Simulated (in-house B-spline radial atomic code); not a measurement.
Orbital energies and mean radii along the 48-electron series, configuration [Kr] 4d10 4f2. The effective charge is n√(-2ε), a non-relativistic measure. Computed with an all-electron radial atomic-structure program (B-spline basis): Dirac-Hartree-Fock, average of the configuration, finite nuclei.

```json
{"ion": "Pb34+", "Z": "82", "energy of 4d3/2 (Eh)": "-59.435", "mean radius of 4d3/2 (bohr)": "0.38175", "energy of 4f5/2 (Eh)": "-49.361", "mean radius of 4f5/2 (bohr)": "0.36369", "energy of 4d5/2 (Eh)": "-58.373", "mean radius of 4d5/2 (bohr)": "0.38949", "effective charge of 4d3/2": "43.611"}
{"ion": "Bi35+", "Z": "83", "energy of 4d3/2 (Eh)": "-62.347", "mean radius of 4d3/2 (bohr)": "0.37433", "energy of 4f5/2 (Eh)": "-52.005", "mean radius of 4f5/2 (bohr)": "0.35582", "energy of 4d5/2 (Eh)": "-61.211", "mean radius of 4d5/2 (bohr)": "0.38209", "effective charge of 4d3/2": "44.667"}
{"ion": "Po36+", "Z": "84", "energy of 4d3/2 (Eh)": "-65.327", "mean radius of 4d3/2 (bohr)": "0.36718", "energy of 4f5/2 (Eh)": "-54.712", "mean radius of 4f5/2 (bohr)": "0.3483", "energy of 4d5/2 (Eh)": "-64.113", "mean radius of 4d5/2 (bohr)": "0.37496", "effective charge of 4d3/2": "45.722"}
{"ion": "At37+", "Z": "85", "energy of 4d3/2 (Eh)": "-68.374", "mean radius of 4d3/2 (bohr)": "0.36029", "energy of 4f5/2 (Eh)": "-57.484", "mean radius of 4f5/2 (bohr)": "0.34111", "energy of 4d5/2 (Eh)": "-67.079", "mean radius of 4d5/2 (bohr)": "0.3681", "effective charge of 4d3/2": "46.776"}
{"ion": "Rn38+", "Z": "86", "energy of 4d3/2 (Eh)": "-71.489", "mean radius of 4d3/2 (bohr)": "0.35365", "energy of 4f5/2 (Eh)": "-60.319", "mean radius of 4f5/2 (bohr)": "0.33422", "energy of 4d5/2 (Eh)": "-70.109", "mean radius of 4d5/2 (bohr)": "0.36148", "effective charge of 4d3/2": "47.829"}
{"ion": "Fr39+", "Z": "87", "energy of 4d3/2 (Eh)": "-74.672", "mean radius of 4d3/2 (bohr)": "0.34724", "energy of 4f5/2 (Eh)": "-63.218", "mean radius of 4f5/2 (bohr)": "0.32762", "energy of 4d5/2 (Eh)": "-73.202", "mean radius of 4d5/2 (bohr)": "0.3551", "effective charge of 4d3/2": "48.882"}
{"ion": "Ra40+", "Z": "88", "energy of 4d3/2 (Eh)": "-77.923", "mean radius of 4d3/2 (bohr)": "0.34105", "energy of 4f5/2 (Eh)": "-66.181", "mean radius of 4f5/2 (bohr)": "0.32129", "energy of 4d5/2 (Eh)": "-76.359", "mean radius of 4d5/2 (bohr)": "0.34895", "effective charge of 4d3/2": "49.935"}
{"ion": "Ac41+", "Z": "89", "energy of 4d3/2 (Eh)": "-81.242", "mean radius of 4d3/2 (bohr)": "0.33507", "energy of 4f5/2 (Eh)": "-69.208", "mean radius of 4f5/2 (bohr)": "0.3152", "energy of 4d5/2 (Eh)": "-79.58", "mean radius of 4d5/2 (bohr)": "0.343", "effective charge of 4d3/2": "50.988"}
{"ion": "Th42+", "Z": "90", "energy of 4d3/2 (Eh)": "-84.629", "mean radius of 4d3/2 (bohr)": "0.32929", "energy of 4f5/2 (Eh)": "-72.299", "mean radius of 4f5/2 (bohr)": "0.30935", "energy of 4d5/2 (Eh)": "-82.865", "mean radius of 4d5/2 (bohr)": "0.33725", "effective charge of 4d3/2": "52.04"}
{"ion": "Pa43+", "Z": "91", "energy of 4d3/2 (Eh)": "?", "mean radius of 4d3/2 (bohr)": "?", "energy of 4f5/2 (Eh)": "?", "mean radius of 4f5/2 (bohr)": "?", "energy of 4d5/2 (Eh)": "?", "mean radius of 4d5/2 (bohr)": "?", "effective charge of 4d3/2": "?"}
{"ion": "U44+", "Z": "92", "energy of 4d3/2 (Eh)": "-91.61", "mean radius of 4d3/2 (bohr)": "0.31828", "energy of 4f5/2 (Eh)": "-78.672", "mean radius of 4f5/2 (bohr)": "0.2983", "energy of 4d5/2 (Eh)": "-89.626", "mean radius of 4d5/2 (bohr)": "0.32631", "effective charge of 4d3/2": "54.144"}
{"ion": "Np45+", "Z": "93", "energy of 4d3/2 (Eh)": "-95.204", "mean radius of 4d3/2 (bohr)": "0.31303", "energy of 4f5/2 (Eh)": "-81.954", "mean radius of 4f5/2 (bohr)": "0.29307", "energy of 4d5/2 (Eh)": "-93.102", "mean radius of 4d5/2 (bohr)": "0.32111", "effective charge of 4d3/2": "55.195"}
{"ion": "Pu46+", "Z": "94", "energy of 4d3/2 (Eh)": "?", "mean radius of 4d3/2 (bohr)": "?", "energy of 4f5/2 (Eh)": "?", "mean radius of 4f5/2 (bohr)": "?", "energy of 4d5/2 (Eh)": "?", "mean radius of 4d5/2 (bohr)": "?", "effective charge of 4d3/2": "?"}
{"ion": "Am47+", "Z": "95", "energy of 4d3/2 (Eh)": "-102.6", "mean radius of 4d3/2 (bohr)": "0.30302", "energy of 4f5/2 (Eh)": "-88.71", "mean radius of 4f5/2 (bohr)": "0.28316", "energy of 4d5/2 (Eh)": "-100.25", "mean radius of 4d5/2 (bohr)": "0.31117", "effective charge of 4d3/2": "57.299"}
{"ion": "Cm48+", "Z": "96", "energy of 4d3/2 (Eh)": "?", "mean radius of 4d3/2 (bohr)": "?", "energy of 4f5/2 (Eh)": "?", "mean radius of 4f5/2 (bohr)": "?", "energy of 4d5/2 (Eh)": "?", "mean radius of 4d5/2 (bohr)": "?", "effective charge of 4d3/2": "?"}
{"ion": "Bk49+", "Z": "97", "energy of 4d3/2 (Eh)": "-110.27", "mean radius of 4d3/2 (bohr)": "0.29359", "energy of 4f5/2 (Eh)": "-95.722", "mean radius of 4f5/2 (bohr)": "0.27391", "energy of 4d5/2 (Eh)": "-107.65", "mean radius of 4d5/2 (bohr)": "0.30183", "effective charge of 4d3/2": "59.403"}
```

**Question.** Fill in the row of Pa43+.

**Answer.** energy of 4d3/2 (Eh): -88.085; mean radius of 4d3/2 (bohr): 0.32369; energy of 4f5/2 (Eh): -75.453; mean radius of 4f5/2 (bohr): 0.30372; energy of 4d5/2 (Eh): -86.213; mean radius of 4d5/2 (bohr): 0.33169; effective charge of 4d3/2: 53.092.

**Question.** Fill in the row of Pu46+.

**Answer.** energy of 4d3/2 (Eh): -98.867; mean radius of 4d3/2 (bohr): 0.30795; energy of 4f5/2 (Eh): -85.3; mean radius of 4f5/2 (bohr): 0.28803; energy of 4d5/2 (Eh): -96.642; mean radius of 4d5/2 (bohr): 0.31606; effective charge of 4d3/2: 56.247.

**Question.** Fill in the row of Cm48+.

**Answer.** energy of 4d3/2 (Eh): -106.4; mean radius of 4d3/2 (bohr): 0.29823; energy of 4f5/2 (Eh): -92.184; mean radius of 4f5/2 (bohr): 0.27846; energy of 4d5/2 (Eh): -103.91; mean radius of 4d5/2 (bohr): 0.30643; effective charge of 4d3/2: 58.351.

**Question.** How does the screening of 4d3/2 change?

**Answer.** Z less the effective charge goes from 38.39 at Z = 82 to 37.60 at Z = 97; as the effective charge is taken from the energy by the non-relativistic formula, relativistic binding enters this too.

Timing: 16 timed runs behind this took 0.56 to 1.9 s of wall time each (median 0.79 s), on one thread (processor not recorded).
